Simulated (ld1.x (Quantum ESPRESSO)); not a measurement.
**boron (B) RRKJ: all-electron and pseudo phase curves**

| Property | Result |
| --- | --- |
| Element | boron (B) |
| Generator | ld1.x (Quantum ESPRESSO) 7.5 |
| Type | norm-conserving RRKJ (Kleinman–Bylander form) |
| Functional | PBE |
| Relativity | scalar-relativistic |
| Frozen core | [He] |
| Valence charge | 3 |
| Reference configuration | 2s2 2p1 |
| Partial waves | 2s (bound): rc 1.15 bohr; 2p (bound): rc 4.20 bohr |
| Local potential | all-electron potential smoothed inside 2.10 bohr (lloc = -1) |
| Core correction | a·sin(br)/r model core inside 0.75 bohr |
| rho0 | 0.001 |

The phase is arctan(r·u′/u) with u = r·R(r), unwrapped; energies in Ry, scanned from -3 to 5 Ry. A pole is an energy at which the radial function vanishes at the test radius. The pseudo phase is shifted by a multiple of π to meet the all-electron one at the reference energy, and phase errors are pseudo minus all-electron; the curves can meet again beyond the range given. Levels narrower than the energy grid can be missing from the lists of poles.

Question: For each channel, where are the poles, and over which energies does the pseudopotential scatter like the atom?

Answer:

```tsv
channel	radius (bohr)	reference energy (Ry)	poles, all-electron	poles, pseudo	unbroken range about the reference energy with phases within 0.05 rad	phase error 1 Ry above the reference energy (rad)
s	4.52	-0.69	-0.66, 1.15, 3.93	-0.66, 1.15, 3.94	the whole range	+0.002
p	4.52	-0.27	-0.20, 1.32, 3.83	-0.20, 1.68, 4.43	below 0.2	+0.285
```

Phases in the s channel:

```tsv
E (Ry)	all-electron	pseudo
-3.00	1.439	1.439
-2.76	1.433	1.433
-2.52	1.426	1.426
-2.28	1.417	1.417
-2.04	1.407	1.407
-1.80	1.395	1.395
-1.56	1.379	1.379
-1.32	1.357	1.357
-1.08	1.321	1.321
-0.84	1.212	1.212
-0.60	-1.720	-1.720
-0.36	-1.871	-1.871
-0.12	-2.025	-2.025
0.12	-2.454	-2.454
0.36	-3.807	-3.805
0.60	-4.421	-4.421
0.84	-4.603	-4.602
1.08	-4.693	-4.692
1.32	-4.757	-4.756
1.56	-4.818	-4.817
1.80	-4.895	-4.894
2.04	-5.040	-5.037
2.28	-5.534	-5.516
2.52	-7.096	-7.077
2.76	-7.561	-7.556
3.00	-7.695	-7.693
3.24	-7.760	-7.759
3.48	-7.801	-7.800
3.72	-7.832	-7.831
3.96	-7.857	-7.856
4.20	-7.881	-7.880
4.44	-7.906	-7.905
4.68	-7.934	-7.933
4.92	-7.973	-7.971
```

Timing: the calculation behind this took 0.65 s on one thread (processor not recorded).
